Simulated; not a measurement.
Reactions of `O=CC(F)=CF`.

Computed with an electronic-structure code on PBE0-D4/def2-TZVP structures; ΔE is electronic, products minus reactants. CCSD(T)/CBS adds triple-zeta CCSD(T) − MP2 to the extrapolated MP2 energy (def2 sets, frozen cores). This one scheme is used for every species, atoms too. Double bonds are as drawn, so ΔE can hold a change between cis and trans. No spin–orbit coupling; open shells (•) take unrestricted orbitals. Spin–orbit coupling would lower the free atoms: a little for C, F, O. Bonds to Ge are less sure, by a few kJ/mol each and by 10 to 20 or more in all where they break to atoms, as the def2 sets lack core-valence functions. Scalar relativity is left out up to krypton. Each species was taken in one conformer, which may not be the lowest.

Problem. Order these by ΔE at CCSD(T)/CBS, lowest first. (An estimate is asked.)
A. `O=C/C(F)=C/F` → `O=C1CC1(F)F`
B. `O=C/C(F)=C/F` → `FC1(F)C=CO1`
C. `O=C/C(F)=C/F` → `C=C1OC1(F)F`
D. `O=C/C(F)=C/F` + `[OH][GeH3]` → `O=C[O][GeH3]` + `F/C=C/F`
E. `O=C/C(F)=C/F` → 3 C• + 2 F• + 2 H• + O•
F. `O=C/C(F)=C/F` + H₂ → `F/C=C/F` + `C=O`
G. `O=C/C(F)=C/F` + `CC(C)(C)O` → `CC(C)(C)OC=O` + `F/C=C/F`

Solution. D (-44.6 kJ/mol), G (-34.9 kJ/mol), F (-13.4 kJ/mol), B (+28.3 kJ/mol), C (+62.6 kJ/mol), A (+84.5 kJ/mol), E (+3492.9 kJ/mol).

Largest T1 diagnostic: 0.015, for `C=O`.

Wall times of runs on species here (2 to 17 atoms): PBE0-D4/def2-TZVP vibrational analysis (5 runs), 0.15 to 85 s each on 2 to 4 threads; PBE0-D4/def2-TZVP relaxation (11 runs), 0.15 to 28 s each on 2 to 4 threads, plus one NVIDIA H100 GPU for one of the runs. They ran on various AMD EPYC, Arm Neoverse and Intel Xeon processors (where recorded). Some hosts and some GPUs were shared, so the times are rough. The program was a development build.
